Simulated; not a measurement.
Values are calculated unless marked as measured or tabulated.
La3+, 54 electrons, occupied as [Kr] 4d10 5s2 5p5 6s1 (not the ground configuration). Code: a radial shooting solver on a logarithmic mesh with Libxc functionals. Model: Dirac Kohn-Sham, BLYP, spin-unpolarised, spherical densities, finite nucleus; open shells are shared between the two j in proportion to 2j + 1; Fermi nuclear charge, rms radius 4.855 fm.

Unscreened Slater integrals over Kohn-Sham orbitals (eV). Large and small components are both included. Empty in this configuration: 5d3/2.

\begin{tabular}{lr}
integral & value \\ \hline
F0(6s1/2,6s1/2) & 7.2967 \\
F0(6s1/2,5p3/2) & 8.7974 \\
G1(6s1/2,5p3/2) & 0.86242 \\
F0(6s1/2,5p1/2) & 8.8529 \\
G1(6s1/2,5p1/2) & 0.78689 \\
F0(6s1/2,5s1/2) & 8.9833 \\
G0(6s1/2,5s1/2) & 0.50492 \\
F0(6s1/2,5d3/2) & 8.3309 \\
G2(6s1/2,5d3/2) & 2.1001 \\
F0(5p3/2,5p3/2) & 14.013 \\
F2(5p3/2,5p3/2) & 7.6043 \\
F0(5p3/2,5p1/2) & 14.281 \\
G2(5p3/2,5p1/2) & 7.7032 \\
F0(5p3/2,5s1/2) & 14.911 \\
G1(5p3/2,5s1/2) & 9.9580 \\
F0(5p3/2,5d3/2) & 11.971 \\
F2(5p3/2,5d3/2) & 6.0472 \\
G1(5p3/2,5d3/2) & 7.2307 \\
G3(5p3/2,5d3/2) & 4.5190 \\
F0(5p1/2,5p1/2) & 14.572 \\
F0(5p1/2,5s1/2) & 15.256 \\
G1(5p1/2,5s1/2) & 10.475 \\
F0(5p1/2,5d3/2) & 12.118 \\
G1(5p1/2,5d3/2) & 6.9306 \\
F0(5s1/2,5s1/2) & 16.076 \\
F0(5s1/2,5d3/2) & 12.456 \\
G2(5s1/2,5d3/2) & 4.6912 \\
F0(5d3/2,5d3/2) & 10.703 \\
F2(5d3/2,5d3/2) & 5.7020 \\
\end{tabular}

Timing: the run behind this took 0.19 s of wall time on one thread (processor not recorded).
